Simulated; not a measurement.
Cost and result for the atomization energy of `ClB[CH2][SnH3]` (10 atoms, 9 bonds).

| atom | x (Å) | y (Å) | z (Å) |
| --- | --- | --- | --- |
| Cl1 | -1.558 | 1.815 | -1.403 |
| B2 | -1.339 | 0.170 | -0.809 |
| C3 | -0.770 | -0.091 | 0.576 |
| Sn4 | 1.390 | -0.185 | 0.270 |
| H5 | -1.597 | -0.702 | -1.584 |
| H6 | -1.016 | -1.068 | 0.995 |
| H7 | -0.898 | 0.705 | 1.312 |
| H8 | 1.971 | 1.382 | -0.052 |
| H9 | 1.758 | -1.235 | -1.023 |
| H10 | 2.058 | -0.791 | 1.718 |

Total charge 0; spin multiplicity 1. Correlated methods include outer-core shells of Sn, which these sets cover unevenly. Sn takes the def2 core potential. The geometry is a stationary point of PBE0-D4/def2-TZVP. It is one conformer, not always the lowest. Program: an electronic-structure code. All runs use 4 threads of an Arm Neoverse V1 on a shared host. Times are those of one run each, without the atoms' runs, and a repeat can differ threefold. Electronic energies, without spin–orbit coupling; frozen cores. CCSD(T)/CBS adds CCSD(T) − MP2 in def2-TZVPP to the MP2 limit, and its time is that of the two runs behind it. T1 = 0.012. With those shells the extrapolation isn't a true limit. B3LYP takes the VWN-RPA correlation (the form of Gaussian; ORCA's B3LYP/G).

CCSD(T)/CBS is a level of theory with its own doubt, some kJ/mol a heavy atom from the limit and from the frozen cores, so smaller differences don't rank the functionals.

| level | functions | wall time |
| --- | --- | --- |
| PBE-D4/def2-TZVPP (with forces) | 238 | 2.5 s |
| PBE0-D4/def2-TZVPP | 238 | 2.9 s |
| r2SCAN-D4/def2-TZVPP (with forces) | 238 | 4.5 s |
| B3LYP-D4/def2-TZVPP (with forces) | 238 | 4.6 s |
| B2PLYP/def2-TZVPP | 238 | 5 s |
| ωB97X-V/def2-TZVPP | 238 | 8 s |
| ωB97M-V/def2-TZVPP (with forces) | 238 | 12 s |
| MP2/def2-QZVPP | 446 | 18 s |
| CCSD(T)/def2-TZVPP | 238 | 2.5 min |
| CCSD(T)/CBS(def2) | – | 2.8 min |

(1) What atomization energy does each give, and how far from CCSD(T)/CBS? (Best estimate.)

Answers

(1) Computed: 
| level | atomization (kcal/mol) | difference from CCSD(T)/CBS | per bond |
| --- | --- | --- | --- |
| PBE-D4/def2-TZVPP (with forces) | 762.1 | 4.0 | 0.4 |
| PBE0-D4/def2-TZVPP | 756.9 | -1.2 | -0.1 |
| r2SCAN-D4/def2-TZVPP (with forces) | 760.2 | 2.1 | 0.2 |
| B3LYP-D4/def2-TZVPP (with forces) | 754.5 | -3.6 | -0.4 |
| B2PLYP/def2-TZVPP | 746.1 | -12.0 | -1.3 |
| ωB97X-V/def2-TZVPP | 760.8 | 2.7 | 0.3 |
| ωB97M-V/def2-TZVPP (with forces) | 759.1 | 1.0 | 0.1 |
| MP2/def2-QZVPP | 753.3 | -4.8 | -0.5 |
| CCSD(T)/def2-TZVPP | 741.9 | -16.2 | -1.8 |
| CCSD(T)/CBS(def2) | 758.1 | 0.0 | 0.0 |

In def2-TZVPP, CCSD(T) changes the Hartree–Fock value by +169.5 kcal/mol (the triples alone add +10.0 kcal/mol) and MP2 changes it by +171.4 kcal/mol; breaking electron pairs costs correlation energy, which Hartree–Fock lacks. From PBE to PBE0 (25 % exact exchange), in def2-TZVPP and without D4, the atomization energy moves by −4.4 kcal/mol: exact exchange takes away binding that semilocal exchange gives to molecules. The D4 term adds +8.7 kcal/mol with B3LYP and +4.5 kcal/mol with PBE0; it sums over pairs of atoms, weighted by their polarisabilities, and B3LYP, whose exchange is more repulsive, gets the larger term.

Spin–orbit coupling would lower the free Sn atoms strongly, and the atomization energy with them, by more than many differences here. For some Ge, Se and Sn compounds the MP2-based and the directly extrapolated limit differ by 10 to 25 kJ/mol.
